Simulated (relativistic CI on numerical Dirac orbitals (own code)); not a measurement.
## Electric-dipole lines of Md76+

These numbers are calculated, not measured: Dirac-Coulomb-Breit CI, KLI orbitals optimised for each configuration, model QED (radiative potential, 1s self-energy scaled to tabulated hydrogen-like ionisation energies), unscaled Slater integrals (own radial code, finite nucleus).

CI space (outside the closed core [Ne]): 3s2.3p6.3d7, 3s2.3p5.3d8, 3s2.3p4.3d9, 3s.3p6.3d8, 3p6.3d9, 3s.3p5.3d9, 3s2.3p6.3d6.4s, 3s2.3p6.3d6.4p, 3s2.3p4.3d8.4s, 3s2.3p6.3d6.4d, 3s2.3p5.3d7.4s, 3s2.3p6.3d6.4f, 3s2.3p4.3d8.4p, 3s2.3p5.3d7.4p, 3s2.3p6.3d5.4s2, 3s2.3p6.3d6.5s. Levels of other configurations are missing.

```csv
λ vac (Å),Lower,Upper,A (s⁻¹),E lower (10³ cm⁻¹),E upper (10³ cm⁻¹)
3.1201,3s2.3p6.3d7 4F_9/2 [1],3s2.3p6.3d6.4p 2H°_11/2 [161],4.83e+13,0.0,32050.5
3.1213,3s2.3p6.3d7 4F_9/2 [1],3s2.3p6.3d6.4p 4F°_9/2 [160],4.24e+13,0.0,32037.6
3.1273,3s2.3p6.3d7 4F_9/2 [1],3s2.3p6.3d6.4p 4D°_7/2 [155],3.62e+13,0.0,31976.5
5.7948,3s2.3p6.3d7 2H_9/2 [15],3s2.3p5.3d8 2F°_7/2 [71],5.10e+13,4961.0,22217.8
5.8270,3s2.3p6.3d7 2G_7/2 [16],3s2.3p5.3d8 2D°_5/2 [70],4.53e+13,4992.3,22153.9
5.8281,3s2.3p5.3d8 2G°_9/2 [40],3s2.3p4.3d9 2F_7/2 [94],6.33e+13,9579.5,26737.6
5.8378,3s2.3p6.3d7 4F_9/2 [5],3s2.3p5.3d8 2G°_9/2 [61],2.27e+13,2459.4,19589.0
5.8519,3s2.3p6.3d7 4F_7/2 [4],3s2.3p5.3d8 4D°_7/2 [60],2.13e+13,2395.8,19484.2
5.8551,3s2.3p5.3d8 2H°_11/2 [34],3s2.3p4.3d9 2G_9/2 [90],7.43e+13,9329.1,26408.3
5.8703,3s2.3p6.3d7 2H_11/2 [7],3s2.3p5.3d8 2G°_9/2 [61],5.24e+13,2554.0,19589.0
5.8738,3s2.3p6.3d7 4F_9/2 [5],3s2.3p5.3d8 4D°_7/2 [60],2.13e+13,2459.4,19484.2
5.8751,3s2.3p6.3d7 2F_7/2 [10],3s2.3p5.3d8 2F°_5/2 [63],4.24e+13,2663.8,19684.8
5.9069,3s2.3p6.3d7 4P_5/2 [8],3s2.3p5.3d8 4D°_7/2 [60],2.57e+13,2554.9,19484.2
5.9195,3s2.3p6.3d7 2H_9/2 [15],3s2.3p5.3d8 2H°_9/2 [69],3.05e+13,4961.0,21854.2
6.2412,3s2.3p4.3d9 4F_9/2 [50],3s.3p5.3d9 2F°_7/2 [120],6.10e+13,13688.8,29711.4
6.2759,3s2.3p5.3d8 2F°_7/2 [21],3s.3p6.3d8 4P_5/2 [74],4.19e+13,6780.7,22714.8
6.2801,3s2.3p5.3d8 4G°_11/2 [19],3s.3p6.3d8 4F_9/2 [73],5.36e+13,6616.2,22539.5
6.2976,3s2.3p5.3d8 4G°_9/2 [29],3s.3p6.3d8 4F_7/2 [81],4.54e+13,9099.1,24978.1
6.3244,3s2.3p5.3d8 2H°_11/2 [34],3s.3p6.3d8 2G_9/2 [84],3.30e+13,9329.1,25140.8
6.3702,3s2.3p5.3d8 4F°_9/2 [22],3s.3p6.3d8 4F_9/2 [73],2.43e+13,6841.3,22539.5
13.954,3s2.3p6.3d7 4F_9/2 [1],3s2.3p5.3d8 2F°_7/2 [24],7.98e+12,0.0,7166.5
14.058,3s2.3p6.3d7 4F_7/2 [4],3s2.3p5.3d8 2D°_5/2 [37],3.96e+12,2395.8,9509.0
14.118,3s2.3p6.3d7 4F_9/2 [5],3s2.3p5.3d8 2G°_7/2 [38],6.42e+12,2459.4,9542.4
14.184,3s2.3p6.3d7 2D_5/2 [3],3s2.3p5.3d8 2P°_3/2 [27],5.89e+12,267.3,7317.7
14.234,3s2.3p6.3d7 2H_11/2 [7],3s2.3p5.3d8 2G°_9/2 [40],6.37e+12,2554.0,9579.5
14.247,3s2.3p6.3d7 4P_5/2 [8],3s2.3p5.3d8 4S°_3/2 [39],6.40e+12,2554.9,9573.7
14.249,3s2.3p5.3d8 2F°_7/2 [24],3s2.3p4.3d9 2D_5/2 [54],1.00e+13,7166.5,14184.6
14.423,3s2.3p6.3d7 2D_5/2 [3],3s2.3p5.3d8 2D°_5/2 [26],4.05e+12,267.3,7200.8
14.537,3s2.3p6.3d7 2H_9/2 [15],3s2.3p5.3d8 2G°_7/2 [45],4.30e+12,4961.0,11839.9
14.617,3s2.3p6.3d7 4F_9/2 [1],3s2.3p5.3d8 4F°_9/2 [22],3.99e+12,0.0,6841.3
```

Terms are leading LS components. Brackets give the number of a level in order of energy, since labels repeat. The list gives strong lines, with weight on those to low levels, without lines whose two gauges differ by over a factor of 2.5, among the lowest 200 of 2739 levels, so that lines to higher ones, which can be the strongest, are missing. Levels whose partners in the same complex of configurations lie outside the list can be far off, and so can their lines. Rates are taken at the computed energies, electric ones in the length gauge.

At this charge energies of transitions that change n are usually good to better than 1 %, and those within a shell (Δn = 0) to a few per cent.

LS names give the leading component of a level, which can be under half, so a name can repeat, a term be missing and a line seem to break the LS rules.

Timing: the run behind this took 1 s on one thread (processor not recorded).
